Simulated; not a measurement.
C3H8SSi, SMILES `CC(C)[Si]S`. Total charge 0; spin multiplicity 1. Geometry: relaxed with PBE0-D4/def2-TZVP. It is a higher conformer; a search finds a lower one.

```xyz
13

C    -0.784    0.197   -1.007
C     0.230   -0.060    0.112
C     1.204    1.106    0.246
Si   -0.785   -0.274    1.726
S    -1.272   -2.350    1.617
H    -1.424   -0.669   -1.192
H    -1.437    1.046   -0.773
H    -0.270    0.442   -1.942
H     0.787   -0.976   -0.113
H     1.955    0.928    1.020
H     0.681    2.032    0.506
H     1.734    1.285   -0.695
H    -0.617   -2.706    0.494
```

(1) What is the dipole moment at PBE/def2-TZVPP? (Best estimate.)

(2) And with r2SCAN, B3LYP, ωB97M-V? (Estimate.)

(3) Give the Mulliken charges with PBE, ωB97M-V, r2SCAN in def2-TZVPP. (Best estimate.)

Results:

(1) Computed: 2.08 D, with components (1.12, 0.17, -1.75) D in this frame, pointing from negative to positive charge.

(2) Computed: r2SCAN 2.19 D, B3LYP 2.02 D, ωB97M-V 1.99 D.

(3) The calculation gave: 
```csv
atom,PBE,ωB97M-V,r2SCAN
C1,-0.26,-0.32,-0.16
C2,-0.05,-0.21,-0.04
C3,-0.25,-0.32,-0.15
Si4,0.15,0.21,0.20
S5,-0.22,-0.23,-0.23
H6,0.09,0.11,0.06
H7,0.09,0.12,0.06
H8,0.08,0.11,0.04
H9,0.04,0.09,0.00
H10,0.08,0.11,0.05
H11,0.08,0.11,0.05
H12,0.07,0.10,0.04
H13,0.10,0.11,0.10
```

B3LYP here is the variant with VWN-RPA as its local correlation; programs differ in this.

Wall times of runs on this molecule (13 atoms): PBE0-D4/def2-TZVPP single point, 4.2 s; B97M-V/def2-TZVPP single point, 12 s; wB97M-V/def2-TZVPP single point, 16 s; PBE0-D4/def2-TZVP relaxation, 44 s; PBE0-D4/def2-TZVP vibrational analysis, 3.8 min. They ran on 4 threads (processor not recorded). The program was a development build.
